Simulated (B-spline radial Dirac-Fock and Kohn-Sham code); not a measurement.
## How core holes in Ra⁴⁺ decay

System: Ra⁴⁺, configuration [Xe] 4f14 5d10 6s2 6p4.

Method: a relativistic independent-particle model: LDA orbitals of the hole state, radiative multipoles to third order, Auger rates from the Coulomb interaction with a continuum orbital, Dirac-Fock energies. Computed with an atomic code on a B-spline grid.

Partial widths are in eV. Coster-Kronig decay leaves a hole in the same principal shell; its rates are the weakest part of the model, often 1.5 to 2.5 times too large and more for N holes. Holes without an open Auger channel, or with an unreliable SCF state, are not listed.

```csv
hole,radiative,Auger,Coster-Kronig,total,fluorescence yield,lifetime (fs)
1s,75.9,1.92,0,77.8,0.975,0.00846
2s,1.95,2.18,11.2,15.4,0.127,0.0428
2p1/2,3.38,3.06,0.824,7.27,0.465,0.0905
2p3/2,2.90,4.36,0,7.26,0.399,0.0907
3s,0.0866,1.51,17.4,19.0,0.00456,0.0347
3p1/2,0.0959,1.62,12.2,13.9,0.00689,0.0473
3p3/2,0.105,2.18,7.75,10.0,0.0105,0.0656
3d3/2,0.132,2.96,0.203,3.30,0.0402,0.200
3d5/2,0.123,3.15,0,3.27,0.0377,0.201
4s,0.00439,0.351,12.4,12.8,0.000344,0.0515
4p1/2,0.00589,0.373,12.7,13.1,0.000448,0.0501
4p3/2,0.00413,0.418,8.47,8.89,0.000465,0.0740
4d3/2,0.00311,0.534,5.10,5.64,0.000552,0.117
4d5/2,0.00248,0.610,4.70,5.32,0.000467,0.124
4f5/2,7.04e-05,0.0737,0,0.0737,0.000955,8.93
4f7/2,6.45e-05,0.0697,0,0.0697,0.000926,9.44
```
